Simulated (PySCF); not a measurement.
PySCF job for C₅H₉O, SMILES CC(C[CH]C)=O, multiplicity 2, r2SCAN/def2-TZVP. Coordinates come from a B3LYP-D3(BJ)/def2-SVP optimisation. The isomer is the one that the SMILES or the coordinates give; other isomers of the formula were not compared. Other conformers were not sampled.

```python
import numpy as np
from pyscf import gto, scf, dft, lo
from pyscf.data import radii
from pyscf.prop.polarizability import uks as pol

mol = gto.M(
    atom='''
    C     2.16414566    0.86701349   -0.44172166
    C     1.46379963   -0.28611126    0.18811636
    C     0.22120597   -0.14377081    1.00609497
    C    -1.01923671   -0.34659794    0.11400374
    C    -1.46271298    0.85208656   -0.70084268
    O    -1.58018215   -1.41583587    0.05230959
    H     3.24430301    0.67298428   -0.55341283
    H     1.79068880    1.08706911   -1.46520073
    H     2.03916972    1.79250128    0.14536409
    H     1.73254097   -1.29886224   -0.13010888
    H     0.17922559    0.85318247    1.47793139
    H     0.16976989   -0.91973382    1.78609536
    H    -2.24710246    0.55446347   -1.40887781
    H    -0.61377395    1.30011139   -1.24034158
    H    -1.85657359    1.62925062   -0.02382992
    ''',
    basis='def2-TZVP',
    charge=0,
    spin=1,
    max_memory=1600,
    verbose=4,
)
mf = dft.UKS(mol, xc='r2scan').density_fit(auxbasis='def2-universal-jkfit')
mf.grids.level = 4
mf.conv_tol = 1e-10
mf.max_cycle = 100
mf.kernel()
fine, coarse = mf.grids, dft.Grids(mol).set(level=1).build(with_non0tab=True)
for _ in range(3):  # follow internal instabilities
    mf.grids = coarse
    mo, _, stable, _ = mf.stability(return_status=True, nroots=4)
    mf.grids = fine
    if stable:
        break
    mf.kernel(mf.make_rdm1(mo, mf.mo_occ))
mf.analyze()

# [left out here: the lines that compute and print the populations, bond orders and multipoles]
```

Log of the run:

```
[...]
pop of  0 C 4f+0      0.00021 | 0.00018
pop of  0 C 4f+1      0.00023 | 0.00020
pop of  0 C 4f+2      0.00023 | 0.00022
pop of  0 C 4f+3      0.00025 | 0.00022
pop of  1 C 1s        0.99995 | 0.99996
pop of  1 C 2s        0.55058 | 0.49108
pop of  1 C 3s        0.00127 | 0.00142
pop of  1 C 4s        0.00017 | 0.00013
pop of  1 C 5s        0.00002 | 0.00003
pop of  1 C 2px       0.63525 | 0.33485
pop of  1 C 2py       0.53947 | 0.51988
pop of  1 C 2pz       0.76865 | 0.23970
pop of  1 C 3px       0.00472 | 0.00120
pop of  1 C 3py       0.00135 | 0.00146
pop of  1 C 3pz       0.00669 | 0.00099
pop of  1 C 4px       0.00017 | 0.00015
pop of  1 C 4py       0.00023 | 0.00025
pop of  1 C 4pz       0.00017 | 0.00010
pop of  1 C 3dxy      0.00029 | 0.00017
pop of  1 C 3dyz      0.00051 | 0.00045
pop of  1 C 3dz^2     0.00015 | 0.00054
pop of  1 C 3dxz      0.00026 | 0.00128
pop of  1 C 3dx2-y2    0.00059 | 0.00074
pop of  1 C 4dxy      0.00017 | 0.00015
pop of  1 C 4dyz      0.00009 | 0.00006
pop of  1 C 4dz^2     0.00010 | 0.00007
pop of  1 C 4dxz      0.00009 | 0.00010
pop of  1 C 4dx2-y2    0.00013 | 0.00012
pop of  1 C 4f-3      0.00008 | 0.00008
pop of  1 C 4f-2      0.00007 | 0.00020
pop of  1 C 4f-1      0.00003 | 0.00010
pop of  1 C 4f+0      0.00007 | 0.00019
pop of  1 C 4f+1      0.00006 | 0.00007
pop of  1 C 4f+2      0.00022 | 0.00020
pop of  1 C 4f+3      0.00023 | 0.00014
pop of  2 C 1s        0.99995 | 0.99995
pop of  2 C 2s        0.51080 | 0.51906
pop of  2 C 3s        0.00136 | 0.00128
pop of  2 C 4s        0.00068 | 0.00064
pop of  2 C 5s        0.00004 | 0.00004
pop of  2 C 2px       0.49795 | 0.52306
pop of  2 C 2py       0.55783 | 0.56418
pop of  2 C 2pz       0.52222 | 0.53819
pop of  2 C 3px       0.00184 | 0.00146
pop of  2 C 3py       0.00176 | 0.00168
pop of  2 C 3pz       0.00137 | 0.00118
pop of  2 C 4px       0.00034 | 0.00026
pop of  2 C 4py       0.00026 | 0.00028
pop of  2 C 4pz       0.00024 | 0.00025
pop of  2 C 3dxy      0.00026 | 0.00022
pop of  2 C 3dyz      0.00048 | 0.00047
pop of  2 C 3dz^2     0.00094 | 0.00038
pop of  2 C 3dxz      0.00088 | 0.00056
pop of  2 C 3dx2-y2    0.00092 | 0.00051
pop of  2 C 4dxy      0.00026 | 0.00024
pop of  2 C 4dyz      0.00025 | 0.00023
pop of  2 C 4dz^2     0.00008 | 0.00007
pop of  2 C 4dxz      0.00006 | 0.00006
pop of  2 C 4dx2-y2    0.00012 | 0.00010
pop of  2 C 4f-3      0.00007 | 0.00007
pop of  2 C 4f-2      0.00001 | 0.00001
pop of  2 C 4f-1      0.00012 | 0.00011
pop of  2 C 4f+0      0.00002 | 0.00002
pop of  2 C 4f+1      0.00002 | 0.00002
pop of  2 C 4f+2      0.00087 | 0.00079
pop of  2 C 4f+3      0.00004 | 0.00003
pop of  3 C 1s        0.99996 | 0.99996
pop of  3 C 2s        0.48563 | 0.47169
pop of  3 C 3s        0.00382 | 0.00377
pop of  3 C 4s        0.00030 | 0.00020
pop of  3 C 5s        0.00010 | 0.00009
pop of  3 C 2px       0.42685 | 0.42907
pop of  3 C 2py       0.44371 | 0.44009
pop of  3 C 2pz       0.44965 | 0.41458
pop of  3 C 3px       0.00323 | 0.00279
pop of  3 C 3py       0.00552 | 0.00546
pop of  3 C 3pz       0.00183 | 0.00181
pop of  3 C 4px       0.00017 | 0.00016
pop of  3 C 4py       0.00043 | 0.00043
pop of  3 C 4pz       0.00012 | 0.00013
pop of  3 C 3dxy      0.00098 | 0.00100
pop of  3 C 3dyz      0.00174 | 0.00157
pop of  3 C 3dz^2     0.00032 | 0.00027
pop of  3 C 3dxz      0.00107 | 0.00065
pop of  3 C 3dx2-y2    0.00164 | 0.00170
pop of  3 C 4dxy      0.00027 | 0.00028
pop of  3 C 4dyz      0.00017 | 0.00017
pop of  3 C 4dz^2     0.00014 | 0.00014
pop of  3 C 4dxz      0.00009 | 0.00010
pop of  3 C 4dx2-y2    0.00028 | 0.00025
pop of  3 C 4f-3      0.00018 | 0.00017
pop of  3 C 4f-2      0.00015 | 0.00013
pop of  3 C 4f-1      0.00023 | 0.00023
pop of  3 C 4f+0      0.00018 | 0.00018
pop of  3 C 4f+1      0.00015 | 0.00014
pop of  3 C 4f+2      0.00024 | 0.00022
pop of  3 C 4f+3      0.00049 | 0.00049
pop of  4 C 1s        0.99995 | 0.99995
pop of  4 C 2s        0.52815 | 0.52782
pop of  4 C 3s        0.00132 | 0.00131
pop of  4 C 4s        0.00084 | 0.00085
pop of  4 C 5s        0.00004 | 0.00004
pop of  4 C 2px       0.56311 | 0.56336
pop of  4 C 2py       0.54334 | 0.54092
pop of  4 C 2pz       0.55334 | 0.55159
pop of  4 C 3px       0.00120 | 0.00112
pop of  4 C 3py       0.00186 | 0.00183
pop of  4 C 3pz       0.00111 | 0.00109
pop of  4 C 4px       0.00017 | 0.00015
pop of  4 C 4py       0.00037 | 0.00037
pop of  4 C 4pz       0.00020 | 0.00018
pop of  4 C 3dxy      0.00043 | 0.00042
pop of  4 C 3dyz      0.00064 | 0.00065
pop of  4 C 3dz^2     0.00025 | 0.00024
pop of  4 C 3dxz      0.00053 | 0.00052
pop of  4 C 3dx2-y2    0.00046 | 0.00043
pop of  4 C 4dxy      0.00012 | 0.00012
pop of  4 C 4dyz      0.00009 | 0.00009
pop of  4 C 4dz^2     0.00008 | 0.00008
pop of  4 C 4dxz      0.00019 | 0.00019
pop of  4 C 4dx2-y2    0.00018 | 0.00014
pop of  4 C 4f-3      0.00003 | 0.00003
pop of  4 C 4f-2      0.00056 | 0.00057
pop of  4 C 4f-1      0.00002 | 0.00002
pop of  4 C 4f+0      0.00002 | 0.00002
pop of  4 C 4f+1      0.00006 | 0.00006
pop of  4 C 4f+2      0.00048 | 0.00048
pop of  4 C 4f+3      0.00003 | 0.00003
pop of  5 O 1s        0.99997 | 0.99997
pop of  5 O 2s        0.84550 | 0.84485
pop of  5 O 3s        0.00459 | 0.00456
pop of  5 O 4s        0.00020 | 0.00020
pop of  5 O 5s        0.00003 | 0.00003
pop of  5 O 2px       0.78500 | 0.79548
pop of  5 O 2py       0.76290 | 0.76481
pop of  5 O 2pz       0.81100 | 0.76831
pop of  5 O 3px       0.00185 | 0.00182
pop of  5 O 3py       0.00122 | 0.00123
pop of  5 O 3pz       0.00215 | 0.00171
pop of  5 O 4px       0.00009 | 0.00009
pop of  5 O 4py       0.00004 | 0.00004
pop of  5 O 4pz       0.00011 | 0.00008
pop of  5 O 3dxy      0.00261 | 0.00262
pop of  5 O 3dyz      0.00108 | 0.00109
pop of  5 O 3dz^2     0.00110 | 0.00108
pop of  5 O 3dxz      0.00030 | 0.00031
pop of  5 O 3dx2-y2    0.00193 | 0.00192
pop of  5 O 4dxy      0.00016 | 0.00016
pop of  5 O 4dyz      0.00004 | 0.00003
pop of  5 O 4dz^2     0.00008 | 0.00007
pop of  5 O 4dxz      0.00001 | 0.00001
pop of  5 O 4dx2-y2    0.00010 | 0.00010
pop of  5 O 4f-3      0.00007 | 0.00007
pop of  5 O 4f-2      0.00004 | 0.00003
pop of  5 O 4f-1      0.00011 | 0.00011
pop of  5 O 4f+0      0.00003 | 0.00003
pop of  5 O 4f+1      0.00003 | 0.00004
pop of  5 O 4f+2      0.00002 | 0.00002
pop of  5 O 4f+3      0.00023 | 0.00023
pop of  6 H 1s        0.44171 | 0.42229
pop of  6 H 2s        0.00221 | 0.00210
pop of  6 H 3s        0.00115 | 0.00110
pop of  6 H 2px       0.00030 | 0.00030
pop of  6 H 2py       0.00010 | 0.00003
pop of  6 H 2pz       0.00004 | 0.00005
pop of  7 H 1s        0.46965 | 0.40634
pop of  7 H 2s        0.00209 | 0.00174
pop of  7 H 3s        0.00122 | 0.00103
pop of  7 H 2px       0.00014 | 0.00006
pop of  7 H 2py       0.00013 | 0.00007
pop of  7 H 2pz       0.00031 | 0.00028
pop of  8 H 1s        0.44434 | 0.43321
pop of  8 H 2s        0.00193 | 0.00187
pop of  8 H 3s        0.00111 | 0.00107
pop of  8 H 2px       0.00007 | 0.00003
pop of  8 H 2py       0.00026 | 0.00025
pop of  8 H 2pz       0.00010 | 0.00011
pop of  9 H 1s        0.42384 | 0.45324
pop of  9 H 2s        0.00237 | 0.00258
pop of  9 H 3s        0.00130 | 0.00114
pop of  9 H 2px       0.00028 | 0.00005
pop of  9 H 2py       0.00031 | 0.00041
pop of  9 H 2pz       0.00038 | 0.00007
pop of  10 H 1s        0.44675 | 0.43356
pop of  10 H 2s        0.00198 | 0.00189
pop of  10 H 3s        0.00111 | 0.00109
pop of  10 H 2px       0.00007 | 0.00008
pop of  10 H 2py       0.00029 | 0.00026
pop of  10 H 2pz       0.00013 | 0.00013
pop of  11 H 1s        0.44160 | 0.41545
pop of  11 H 2s        0.00283 | 0.00266
pop of  11 H 3s        0.00132 | 0.00126
pop of  11 H 2px       0.00007 | 0.00005
pop of  11 H 2py       0.00024 | 0.00017
pop of  11 H 2pz       0.00017 | 0.00018
pop of  12 H 1s        0.42832 | 0.42678
pop of  12 H 2s        0.00289 | 0.00280
pop of  12 H 3s        0.00128 | 0.00126
pop of  12 H 2px       0.00018 | 0.00018
pop of  12 H 2py       0.00006 | 0.00005
pop of  12 H 2pz       0.00014 | 0.00014
pop of  13 H 1s        0.43155 | 0.43077
pop of  13 H 2s        0.00187 | 0.00186
pop of  13 H 3s        0.00108 | 0.00108
pop of  13 H 2px       0.00020 | 0.00019
pop of  13 H 2py       0.00015 | 0.00013
pop of  13 H 2pz       0.00015 | 0.00014
pop of  14 H 1s        0.42795 | 0.42821
pop of  14 H 2s        0.00211 | 0.00211
pop of  14 H 3s        0.00112 | 0.00112
pop of  14 H 2px       0.00009 | 0.00009
pop of  14 H 2py       0.00023 | 0.00022
pop of  14 H 2pz       0.00012 | 0.00013
In total            24.00000 | 23.00000
 [note: PySCF takes these on meta-Lowdin orbitals]
 ** Mulliken atomic charges   ( Nelec_alpha | Nelec_beta ) **
charge of  0C =     -0.34495  (     3.14334      3.20162 )
charge of  1C =     -0.10769  (     3.51182      2.59587 )
charge of  2C =     -0.25744  (     3.10204      3.15540 )
charge of  3C =      0.39244  (     2.82965      2.77790 )
charge of  4C =     -0.39381  (     3.19917      3.19465 )
charge of  5O =     -0.41370  (     4.22259      4.19111 )
charge of  6H =      0.12863  (     0.44550      0.42586 )
charge of  7H =      0.11695  (     0.47353      0.40951 )
charge of  8H =      0.11564  (     0.44781      0.43655 )
charge of  9H =      0.11402  (     0.42849      0.45750 )
charge of  10H =      0.11266  (     0.45034      0.43700 )
charge of  11H =      0.13400  (     0.44623      0.41976 )
charge of  12H =      0.13593  (     0.43286      0.43121 )
charge of  13H =      0.13084  (     0.43499      0.43417 )
charge of  14H =      0.13648  (     0.43163      0.43189 )
Dipole moment(X, Y, Z, Debye):  1.49922,  2.62530, -0.12513
Mulliken charges [-0.3203 -0.2035 -0.0884  0.2397 -0.3583 -0.3188  0.1217  0.1134  0.1104
  0.1295  0.0964  0.1054  0.129   0.1197  0.1242] spin [-1.005e-01  9.998e-01 -1.020e-01  4.820e-02  9.100e-03  3.230e-02
  2.300e-02  7.840e-02  1.300e-02 -5.580e-02  1.700e-02  3.480e-02
  2.500e-03  1.200e-03 -8.000e-04]
lowdin charges [-0.3258 -0.1563 -0.2461 -0.3503 -0.2673  0.1311  0.1306  0.1269  0.1256
  0.1303  0.1448  0.1522  0.1319  0.1334  0.1388] spin [ 5.370e-02  7.139e-01  6.120e-02  4.680e-02  5.900e-03  2.780e-02
  1.350e-02  4.540e-02  7.100e-03 -2.400e-03  8.200e-03  1.690e-02
  1.100e-03  1.300e-03 -2.000e-04]
meta_lowdin charges [-0.345  -0.1077 -0.2574  0.3924 -0.3938 -0.4137  0.1286  0.117   0.1156
  0.114   0.1127  0.134   0.1359  0.1308  0.1365] spin [-5.83e-02  9.16e-01 -5.34e-02  5.18e-02  4.50e-03  3.15e-02  1.96e-02
  6.40e-02  1.13e-02 -2.90e-02  1.33e-02  2.65e-02  1.70e-03  8.00e-04
 -3.00e-04]
bond order C1-C2: Mayer 1.021, Wiberg (Lowdin) 1.426
bond order C1-C3: Mayer 0.008, Wiberg (Lowdin) 0.152
bond order C2-C3: Mayer 0.989, Wiberg (Lowdin) 1.338
bond order C2-C4: Mayer 0.076, Wiberg (Lowdin) 0.201
bond order C3-C4: Mayer 0.882, Wiberg (Lowdin) 1.129
bond order C3-C5: Mayer -0.043, Wiberg (Lowdin) 0.139
bond order C4-C5: Mayer 0.963, Wiberg (Lowdin) 1.255
bond order C3-O6: Mayer -0.039, Wiberg (Lowdin) 0.176
bond order C4-O6: Mayer 2.082, Wiberg (Lowdin) 2.664
bond order C5-O6: Mayer -0.033, Wiberg (Lowdin) 0.183
bond order C1-H7: Mayer 0.965, Wiberg (Lowdin) 0.892
bond order C1-H8: Mayer 0.941, Wiberg (Lowdin) 0.883
bond order C1-H9: Mayer 0.972, Wiberg (Lowdin) 0.895
bond order C2-H10: Mayer 0.963, Wiberg (Lowdin) 0.870
bond order C3-H11: Mayer 0.950, Wiberg (Lowdin) 0.827
bond order C3-H12: Mayer 0.948, Wiberg (Lowdin) 0.826
bond order C5-H13: Mayer 0.972, Wiberg (Lowdin) 0.897
bond order C5-H14: Mayer 0.945, Wiberg (Lowdin) 0.881
bond order C5-H15: Mayer 0.945, Wiberg (Lowdin) 0.880
dipole / D [ 1.4992  2.6253 -0.1251] traceless quadrupole (Buckingham) / D A [[-0.7257 -6.8539 -0.938 ]
 [-6.8539 -2.3901  0.0757]
 [-0.938   0.0757  3.1158]]
ESP charges [-0.5814  0.1354 -0.582   0.7759 -0.6504 -0.5221  0.1628  0.1549  0.1709
  0.0762  0.1796  0.1562  0.1779  0.1797  0.1664]
Isotropic polarizability 65.7482882708
Polarizability anisotropy 17.5722227411
 [note: both in bohr^3. PySCF takes this anisotropy from the diagonal elements alone, so it depends on the axes; with the off-diagonal elements (xy 4.96, xz 0.56, yz -4.09) the rotation-invariant anisotropy is larger]
```

Self-consistency was reached.
